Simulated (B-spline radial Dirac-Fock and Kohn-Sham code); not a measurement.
Ionisation of each subshell: Rn⁴⁷⁺

System: the Rn⁴⁷⁺ ion, [Kr] 4d3; nuclear rms radius 5.6915 fm (A = 222).

Method: relaxed Dirac-Fock hole states (ΔSCF) with Breit and QED corrections and a finite nucleus. Computed with a B-spline atomic structure program. The model has no electron correlation. Energies are counted from the vacuum level.

All terms are in eV, carry their sign (relaxation lowers the binding energy) and add up to the binding energy; ⟨r⟩ is the mean radius of the orbital in the initial state.

```tsv
subshell	−ε (Koopmans)	relaxation	Breit	QED	binding energy	⟨r⟩ (bohr)
K (1s)	101422.0	-65.11	-382.46	-201.79	100772.7	0.015
L1 (2s)	20537.7	-26.81	-46.88	-32.02	20431.9	0.062
L2 (2p1/2)	19819.5	-31.85	-76.24	-1.55	19709.9	0.051
L3 (2p3/2)	17062.9	-27.26	-43.25	-3.86	16988.5	0.060
M1 (3s)	6802.3	-6.89	-9.90	-7.71	6777.8	0.160
M2 (3p1/2)	6484.3	-7.83	-16.06	-0.59	6459.8	0.151
M3 (3p3/2)	5835.8	-6.48	-8.79	-1.05	5819.4	0.167
M4 (3d3/2)	5332.7	-8.57	-7.34	0.56	5317.4	0.145
M5 (3d5/2)	5197.5	-8.00	-5.00	0.21	5184.8	0.150
N1 (4s)	3105.8	-1.03	-3.12	-2.44	3099.2	0.327
N2 (4p1/2)	2956.7	-1.15	-4.93	-0.18	2950.5	0.323
N3 (4p3/2)	2750.3	-0.94	-2.66	-0.33	2746.4	0.346
N4,5 (4d)	2513.1	-1.03	-1.62	0.10	2510.5	0.341
```

For the deepest level, K (1s), the Breit terms make up -0.380 % of the binding energy, QED -0.200 % and orbital relaxation -0.065 %.

Going to the tabulated ground configuration of the next ion removes an electron from N4,5 (4d), computed at 2510.5 eV. NIST lists 2535 ± 4 eV as the ionisation energy of this species (theoretical), +24.47 eV from the computed value. Where a p, d or f shell is open in either ion the computed value averages over both j values and all terms, while the table refers to the lowest levels; that difference holds spin-orbit splitting (largest in heavy or highly charged ions), term energies where several electrons share open shells, and correlation, and it can reach 10 % or more.
